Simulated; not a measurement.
Results of a calculation; reference values are marked as such.
Isoelectronic series with 19 electrons, all held in the configuration [Ar] 4s1, which need not be the ground one along the series. Level of theory: Dirac Kohn-Sham, PBE, spin-unpolarised, spherical densities, finite nucleus; Fermi nuclear charge, rms radius of each element as measured or else 0.836 A^(1/3) + 0.57 fm (a radial shooting solver on a logarithmic mesh with Libxc functionals). Total energies (hartree) and orbital eigenvalues (eV):

ion    E (hartree)      4s1/2      3p3/2
K       -602.08908    -2.3190   -18.7229
Cr5+   -1043.24399   -57.0721  -133.8505
Cu10+  -1612.78274  -159.0527  -329.2304
Se15+  -2312.57205  -305.8427  -601.9001
Ru25+  -4114.08556  -734.6945  -1378.284
In30+  -5223.10327  -1018.345  -1882.629
Xe35+  -6477.09156  -1349.700  -2465.156
Pr40+   -7881.7864  -1730.279  -3126.597
Gd45+   -9443.9593  -2161.911  -3867.812
Tm50+  -11171.8270  -2646.809  -4689.771
W55+   -13075.0382  -3187.595  -5593.570
Au60+  -15165.3956  -3787.440  -6580.415
Po65+  -17456.9719  -4450.126  -7651.633

Time and hardware: 13 timed runs behind this took 0.06 to 0.07 s of wall time each (median 0.06 s), on one thread (processor not recorded).
